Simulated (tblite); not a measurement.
A tight-binding relaxation on `C=C[Se][Se]C=C`.

Computed with GFN2-xTB geometry optimisation, gas phase (tblite 0.8.0). Start geometry: from a force field or distance geometry. The command runs a driver script over a list of jobs; the input below is this job's line of settings and its coordinates in Å.

Command:
```bash
OMP_NUM_THREADS=1 python probes_run.py task.json out
```

Input:
```
{"job": {"kind": "relax", "xc": "GFN2-xTB", "basis": "xTB"}, "charge": 0, "multiplicity": 1}
C      2.741600    -0.140300     0.563500
C      2.283400     0.984600    -0.009800
Se     0.887700     1.062200    -1.263500
Se    -0.608600    -0.756600    -1.223100
C     -1.890600    -0.686300     0.221200
C     -3.118400    -0.174200     0.042700
H      2.224500    -1.064200     0.248400
H      3.548800    -0.136500     1.289300
H      2.782800     1.899900     0.296900
H     -1.674100    -1.055200     1.226700
H     -3.325900     0.192100    -0.970700
H     -3.850100    -0.126300     0.846600
```

Output:
```
step      E/eV     max force
  0    -487.06806    2.161
  1    -487.18293    1.303
  2    -487.24557    0.587
  3    -487.29133    0.536
  4    -487.34401    0.609
  5    -487.38942    0.440
  6    -487.40805    0.342
  7    -487.42263    0.312
  8    -487.43668    0.383
  9    -487.45080    0.340
... (106 lines left out)
116    -487.63612    0.129
117    -487.63705    0.076
118    -487.63763    0.081
119    -487.63798    0.092
120    -487.63819    0.041
121    -487.63830    0.035
122    -487.63835    0.014
123    -487.63840    0.016
124    -487.63843    0.012
125    -487.63843    0.008
```

«max force» is the largest atomic force in eV/Å.

Problem. From which step on does the largest force stay under 0.1 eV/Å, and how much energy is left to gain from there?

Solution. From step 117 (0.076 eV/Å), 1.4 meV above the end.

Main results: energy lowered by 13.2 kcal/mol over 125 steps; largest atomic force 0.008 eV/Å at the end.

Problem. How long does this job take on Arm Neoverse N1, one thread (shared host)?

Solution. About 1.1 s.
Labels such as C1 count atoms from 1, the log's own numbers from 0.
